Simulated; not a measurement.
Born–Oppenheimer molecular dynamics of CH$_{4}$ClF$_{2}$NSn (10 atoms, charge 0, multiplicity 1). It starts from a relaxed structure.

Level of theory: RKS PBE-D4/def2-SVP.

```
ensemble                      : NVE (velocity Verlet)
time step                     : 0.5 fs
steps asked                   : 150
starting velocities drawn for : 1000 K
seed                          : 557738
```

Frames 0.5 fs apart, positions in Å, forces in eV/Å.

Velocities at 15.0 fs (Å/ps):

```
F 6.82 -3.94 -0.36
C -4.08 -1.10 8.34
F -2.32 1.08 2.92
N 3.51 -0.16 -6.93
Sn -1.07 -0.82 -1.81
Cl 0.76 5.60 4.72
H 25.74 -4.22 14.82
H 2.42 -22.71 -4.55
H -0.69 -14.12 -30.73
H -12.46 10.54 16.00
```

```xyz
10
Properties=species:S:1:pos:R:3:forces:R:3 time_fs=15.0 energy_less_start_eV=0.568 T=452
F 0.650 -1.917 -0.946 -0.12 1.03 0.55
C 0.395 -1.383 0.343 1.13 -1.02 1.32
F 1.626 -0.885 0.857 -0.86 -0.05 -1.02
N -0.567 -0.378 0.488 -0.22 -1.36 -0.69
Sn -0.035 1.448 -0.295 1.47 0.67 1.95
Cl -2.001 2.201 -1.230 -0.77 0.27 -0.84
H 0.230 -2.304 0.964 -0.45 0.26 -0.18
H -1.502 -0.757 0.244 0.27 0.35 0.15
H -0.061 2.503 1.245 0.31 -0.64 -1.24
H 1.519 1.089 -1.095 -0.76 0.49 -0.01
10
Properties=species:S:1:pos:R:3:forces:R:3 time_fs=15.5 energy_less_start_eV=0.549 T=470
F 0.653 -1.919 -0.946 -0.17 1.03 0.65
C 0.393 -1.384 0.347 1.33 -1.04 1.20
F 1.625 -0.885 0.859 -0.83 -0.02 -1.00
N -0.565 -0.378 0.485 -0.44 -1.50 -0.67
Sn -0.036 1.447 -0.296 1.41 0.65 1.90
Cl -2.001 2.204 -1.228 -0.79 0.27 -0.85
H 0.242 -2.306 0.971 -0.53 0.27 -0.21
H -1.500 -0.768 0.242 0.37 0.45 0.18
H -0.061 2.495 1.228 0.31 -0.58 -1.13
H 1.512 1.095 -1.087 -0.67 0.46 -0.07
10
Properties=species:S:1:pos:R:3:forces:R:3 time_fs=16.0 energy_less_start_eV=0.529 T=490
F 0.656 -1.921 -0.946 -0.21 1.03 0.74
C 0.392 -1.385 0.352 1.50 -1.03 1.07
F 1.624 -0.884 0.860 -0.79 0.01 -0.97
N -0.563 -0.379 0.481 -0.61 -1.61 -0.63
Sn -0.036 1.447 -0.297 1.34 0.60 1.82
Cl -2.000 2.207 -1.225 -0.80 0.27 -0.86
H 0.254 -2.307 0.978 -0.60 0.26 -0.23
H -1.498 -0.778 0.241 0.43 0.53 0.20
H -0.060 2.486 1.208 0.30 -0.50 -0.99
H 1.504 1.102 -1.079 -0.57 0.43 -0.14
10
Properties=species:S:1:pos:R:3:forces:R:3 time_fs=16.5 energy_less_start_eV=0.508 T=510
F 0.660 -1.923 -0.946 -0.24 1.02 0.82
C 0.390 -1.385 0.356 1.66 -1.00 0.91
F 1.622 -0.884 0.861 -0.74 0.04 -0.95
N -0.562 -0.380 0.477 -0.72 -1.69 -0.58
Sn -0.037 1.446 -0.298 1.25 0.54 1.73
Cl -2.000 2.210 -1.223 -0.81 0.26 -0.87
H 0.263 -2.307 0.984 -0.67 0.23 -0.24
H -1.494 -0.787 0.240 0.43 0.58 0.20
H -0.059 2.476 1.186 0.29 -0.39 -0.82
H 1.493 1.110 -1.071 -0.45 0.40 -0.21
10
Properties=species:S:1:pos:R:3:forces:R:3 time_fs=17.0 energy_less_start_eV=0.489 T=528
F 0.663 -1.924 -0.946 -0.27 1.01 0.90
C 0.389 -1.387 0.361 1.79 -0.94 0.75
F 1.621 -0.883 0.862 -0.70 0.06 -0.92
N -0.560 -0.381 0.474 -0.76 -1.73 -0.52
Sn -0.037 1.446 -0.298 1.14 0.46 1.61
Cl -2.000 2.212 -1.221 -0.82 0.26 -0.88
H 0.271 -2.307 0.990 -0.73 0.19 -0.23
H -1.490 -0.794 0.239 0.38 0.60 0.19
H -0.057 2.464 1.162 0.29 -0.26 -0.62
H 1.482 1.119 -1.064 -0.31 0.35 -0.30
10
Properties=species:S:1:pos:R:3:forces:R:3 time_fs=17.5 energy_less_start_eV=0.475 T=542
F 0.666 -1.925 -0.946 -0.30 0.99 0.98
C 0.389 -1.388 0.366 1.89 -0.86 0.57
F 1.619 -0.883 0.863 -0.65 0.08 -0.88
N -0.559 -0.382 0.470 -0.74 -1.74 -0.44
Sn -0.038 1.446 -0.299 1.01 0.34 1.46
Cl -2.000 2.215 -1.219 -0.83 0.26 -0.88
H 0.277 -2.307 0.995 -0.78 0.13 -0.21
H -1.484 -0.800 0.239 0.27 0.59 0.16
H -0.054 2.452 1.137 0.28 -0.10 -0.37
H 1.470 1.129 -1.058 -0.15 0.31 -0.39
10
Properties=species:S:1:pos:R:3:forces:R:3 time_fs=18.0 energy_less_start_eV=0.469 T=547
F 0.670 -1.927 -0.945 -0.32 0.97 1.05
C 0.388 -1.390 0.372 1.97 -0.76 0.38
F 1.618 -0.882 0.864 -0.61 0.10 -0.84
N -0.558 -0.383 0.466 -0.66 -1.71 -0.35
Sn -0.038 1.445 -0.300 0.87 0.20 1.29
Cl -2.000 2.218 -1.217 -0.84 0.26 -0.89
H 0.282 -2.306 0.999 -0.81 0.06 -0.17
H -1.478 -0.804 0.239 0.12 0.55 0.13
H -0.050 2.440 1.111 0.27 0.08 -0.09
H 1.458 1.139 -1.053 0.01 0.26 -0.49
10
Properties=species:S:1:pos:R:3:forces:R:3 time_fs=18.5 energy_less_start_eV=0.473 T=543
F 0.673 -1.928 -0.945 -0.33 0.94 1.12
C 0.388 -1.392 0.377 2.01 -0.65 0.18
F 1.616 -0.882 0.865 -0.56 0.10 -0.80
N -0.557 -0.385 0.462 -0.53 -1.65 -0.26
Sn -0.039 1.445 -0.301 0.73 0.02 1.08
Cl -2.000 2.221 -1.215 -0.85 0.26 -0.89
H 0.284 -2.305 1.003 -0.83 -0.02 -0.13
H -1.472 -0.807 0.239 -0.08 0.49 0.08
H -0.046 2.428 1.084 0.26 0.29 0.23
H 1.446 1.150 -1.048 0.18 0.21 -0.60
10
Properties=species:S:1:pos:R:3:forces:R:3 time_fs=19.0 energy_less_start_eV=0.488 T=529
F 0.676 -1.929 -0.944 -0.34 0.91 1.18
C 0.389 -1.394 0.382 2.03 -0.52 -0.02
F 1.614 -0.881 0.865 -0.51 0.11 -0.75
N -0.556 -0.388 0.458 -0.36 -1.56 -0.16
Sn -0.039 1.445 -0.301 0.58 -0.18 0.85
Cl -2.000 2.224 -1.213 -0.86 0.25 -0.90
H 0.285 -2.304 1.007 -0.84 -0.11 -0.09
H -1.466 -0.809 0.240 -0.29 0.41 0.03
H -0.041 2.417 1.058 0.25 0.52 0.57
H 1.434 1.162 -1.046 0.35 0.17 -0.70
10
Properties=species:S:1:pos:R:3:forces:R:3 time_fs=19.5 energy_less_start_eV=0.512 T=506
F 0.679 -1.930 -0.943 -0.35 0.88 1.24
C 0.390 -1.396 0.388 2.02 -0.40 -0.21
F 1.612 -0.880 0.866 -0.46 0.10 -0.70
N -0.555 -0.390 0.453 -0.18 -1.45 -0.07
Sn -0.039 1.444 -0.302 0.43 -0.39 0.60
Cl -2.000 2.227 -1.211 -0.87 0.25 -0.90
H 0.283 -2.304 1.010 -0.84 -0.18 -0.05
H -1.460 -0.810 0.241 -0.50 0.32 -0.03
H -0.036 2.407 1.034 0.24 0.76 0.92
H 1.423 1.174 -1.045 0.51 0.12 -0.80
10
Properties=species:S:1:pos:R:3:forces:R:3 time_fs=20.0 energy_less_start_eV=0.541 T=478
F 0.682 -1.931 -0.942 -0.35 0.84 1.29
C 0.391 -1.398 0.393 1.97 -0.30 -0.40
F 1.610 -0.880 0.866 -0.41 0.10 -0.65
N -0.554 -0.393 0.449 -0.01 -1.34 0.02
Sn -0.040 1.444 -0.303 0.30 -0.61 0.35
Cl -2.000 2.230 -1.209 -0.88 0.25 -0.90
H 0.280 -2.303 1.014 -0.82 -0.24 -0.01
H -1.456 -0.810 0.241 -0.70 0.23 -0.07
H -0.030 2.398 1.011 0.24 0.99 1.26
H 1.413 1.187 -1.046 0.65 0.08 -0.88
10
Properties=species:S:1:pos:R:3:forces:R:3 time_fs=20.5 energy_less_start_eV=0.568 T=453
F 0.685 -1.931 -0.941 -0.34 0.80 1.34
C 0.393 -1.400 0.398 1.89 -0.21 -0.58
F 1.608 -0.879 0.866 -0.36 0.08 -0.60
N -0.553 -0.396 0.445 0.12 -1.22 0.10
Sn -0.040 1.444 -0.303 0.20 -0.82 0.12
Cl -2.000 2.233 -1.207 -0.88 0.24 -0.90
H 0.274 -2.304 1.017 -0.79 -0.28 0.01
H -1.454 -0.810 0.242 -0.84 0.15 -0.11
H -0.023 2.393 0.992 0.24 1.20 1.56
H 1.405 1.199 -1.049 0.76 0.05 -0.95
```

Of the whole run (75 fs, mean temperature of the second half 554 K): The conserved energy stayed within 0.26 meV per atom of its start (net change 0.12 meV per atom), so the integration is sound. The temperature averaged 0.55 of the 1000 K drawn at the start: a run that starts near a minimum puts about half its kinetic energy into the potential. A run of 0.075 ps of so small a system gives no equilibrium averages.

Run time: 10 min on 2 threads of Arm Neoverse N1, on a shared host, peak memory 0.17 GiB.
